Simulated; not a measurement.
The lawrencium ion Lr+, 102 electrons, occupied as [Rn] 5f14 6d1 7s1 (not the ground configuration). Calculated with a radial shooting solver on a logarithmic mesh with Libxc functionals: scalar-relativistic Kohn-Sham, SCAN, spin-unpolarised, spherical densities, finite nucleus; meta-GGA in the generalised Kohn-Sham scheme; Fermi nuclear charge, rms radius 5.95 fm (estimated from 0.836 A^(1/3) + 0.57 fm).

X-ray form factor f0, the Fourier transform of the density (f0(0) = 102):

| sin(theta)/lambda (1/angstrom) | f0 (electrons) |
|---|---|
| 0.05 | 100.793 |
| 0.1 | 97.615 |
| 0.15 | 93.313 |
| 0.2 | 88.527 |
| 0.25 | 83.615 |
| 0.3 | 78.799 |
| 0.4 | 69.986 |
| 0.5 | 62.585 |
| 0.6 | 56.491 |
| 0.8 | 47.183 |
| 1 | 40.449 |
| 1.25 | 34.176 |
| 1.5 | 29.186 |
| 2 | 21.381 |

Cost: the calculation behind this took 0.15 s (wall time) on one thread (processor not recorded).
